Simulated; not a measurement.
Results of a calculation; reference values are marked as such.
All-electron atom: Zn3+ in [Ar] 3d9. Code: a radial shooting solver on a logarithmic mesh with Libxc functionals. Model: Dirac Kohn-Sham, BLYP, spin-unpolarised, spherical densities, finite nucleus; open shells fill j = l - 1/2 first; Fermi nuclear charge, rms radius 3.9283 fm.

Unscreened Slater integrals over Kohn-Sham orbitals (hartree). Large and small components are both included.

integral,value
"F0(3d5/2,3d5/2)",1.1249
"F2(3d5/2,3d5/2)",0.52046
"F4(3d5/2,3d5/2)",0.32375
"F0(3d5/2,3d3/2)",1.1283
"F2(3d5/2,3d3/2)",0.52199
"G2(3d5/2,3d3/2)",0.52136
"G4(3d5/2,3d3/2)",0.32434
"F0(3d5/2,3p3/2)",1.1908
"F2(3d5/2,3p3/2)",0.56202
"G1(3d5/2,3p3/2)",0.69222
"G3(3d5/2,3p3/2)",0.42100
"F0(3d5/2,3p1/2)",1.1990
"G3(3d5/2,3p1/2)",0.42389
"F0(3d3/2,3d3/2)",1.1317
"F2(3d3/2,3d3/2)",0.52355
"F0(3d3/2,3p3/2)",1.1945
"F2(3d3/2,3p3/2)",0.56372
"G1(3d3/2,3p3/2)",0.69370
"G3(3d3/2,3p3/2)",0.42199
"F0(3d3/2,3p1/2)",1.2029
"G1(3d3/2,3p1/2)",0.70013
"F0(3p3/2,3p3/2)",1.2738
"F2(3p3/2,3p3/2)",0.63568
"F0(3p3/2,3p1/2)",1.2831
"G2(3p3/2,3p1/2)",0.63949
"F0(3p1/2,3p1/2)",1.2926

Cost: the calculation behind this took 0.08 s (wall time) on one thread (processor not recorded).
